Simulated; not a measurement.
Reactions of AlClH₆OSi₂ (`O[SiH]([SiH3])[AlH][Cl]`).

Program: an electronic-structure code. Geometries: PBE0-D4/def2-TZVP. ΔE: electronic, gas phase. CCSD(T)/CBS adds triple-zeta CCSD(T) − MP2 to the extrapolated MP2 energy (def2 sets, frozen cores). This one scheme is used for every species. Functionals use def2-TZVPP. Elements past krypton have def2 core potentials. For As, Br, Se, Te outer-core shells are correlated without core-valence functions, which leaves a few kJ/mol of doubt a bond. Scalar relativity is left out up to krypton. Each species was taken in one conformer, which may not be the lowest.

```
                                                                                       reaction  PBE0-D4 (kcal/mol)  CCSD/CBS(def2) (kcal/mol)  MP2/CBS(def2) (kcal/mol)  ωB97X-V (kcal/mol)
        `O[SiH]([SiH3])[AlH][Cl]` + `[SiH3]C[AsH2]` → `[SiH3]C[AsH][SiH3]` + `O[SiH2][AlH][Cl]`                -4.2                       -5.8                      -7.4                -4.8
      `O[SiH]([SiH3])[AlH][Cl]` + `[BH2][AlH][OH]` → `[BH2][AlH][O][SiH3]` + `O[SiH2][AlH][Cl]`               -20.6                      -26.0                     -26.2               -24.5
                          `O[SiH]([SiH3])[AlH][Cl]` + CH₃SH → `C[S][AlH][Cl]` + `O[SiH2][SiH3]`               -23.4                      -25.9                     -28.1               -24.9
                        `O[SiH]([SiH3])[AlH][Cl]` + H₂Se → `O[SiH]([SiH3])[SeH]` + `[AlH2][Cl]`               -15.1                      -17.5                     -20.2               -16.4
         `O[SiH]([SiH3])[AlH][Cl]` + `CO[SiH](O)Br` → `CO[SiH](Br)O[SiH3]` + `O[SiH2][AlH][Cl]`               -19.4                      -25.1                     -25.7               -23.5
                   `O[SiH]([SiH3])[AlH][Cl]` + `F[SiH3]` → `F[SiH2][AlH][Cl]` + `O[SiH2][SiH3]`                 3.4                        3.0                       4.1                 2.9
`O[SiH]([SiH3])[AlH][Cl]` + `[SiH3]N[SiH]1CO1` → `[Cl][AlH][SiH]1CO1` + `O[SiH]([SiH3])N[SiH3]`                 0.3                        1.3                       0.7                 1.0
                        `O[SiH]([SiH3])[AlH][Cl]` + H₂Te → `O[SiH]([SiH3])[TeH]` + `[AlH2][Cl]`               -15.0                      -17.2                     -21.0               -15.5
                     `O[SiH]([SiH3])[AlH][Cl]` + `B[Se]C` → `C[Se]B[SiH3]` + `O[SiH2][AlH][Cl]`                 3.4                        2.4                       2.2                 2.8
                     `O[SiH]([SiH3])[AlH][Cl]` + `N=C=O` → `O=C=[N][AlH][Cl]` + `O[SiH2][SiH3]`               -30.2                      -35.3                     -36.4               -33.9
```

(1) Give the CCSD(T)/CBS values in the same order. (An estimate is asked.)

Largest T1 diagnostic: 0.018, for `N=C=O`.

## Answers

(1) The calculation gave: -5.7, -24.8, -25.8, -17.4, -24.1, 3.4, 0.7, -17.3, 2.4, -34.2 kcal/mol.

Wall times of runs on species here (3 to 14 atoms): PBE0-D4/def2-TZVPP single point (25 runs), 0.25 to 8 s each on 2 to 4 threads, plus one NVIDIA H100 GPU for 2 of the runs; wB97X-V/def2-TZVPP single point (25 runs), 0.75 to 19 s each on 2 to 4 threads, plus one NVIDIA H100 GPU for 2 of the runs; CCSD(T)/def2-TZVPP single point (25 runs), 0.75 s to 6.6 min each on 2 to 4 threads, plus one NVIDIA H100 GPU for 5 of the runs; PBE0-D4/def2-TZVP relaxation (25 runs), 1.4 s to 2.9 min each on 2 to 4 threads, plus one NVIDIA H100 GPU for 3 of the runs; PBE0-D4/def2-TZVP vibrational analysis (19 runs), 1.5 s to 5.3 min each on 2 to 4 threads. They ran on various AMD EPYC, Arm Neoverse and Intel Xeon processors (where recorded). Some hosts and some GPUs were shared, so the times are rough. The program was a development build.
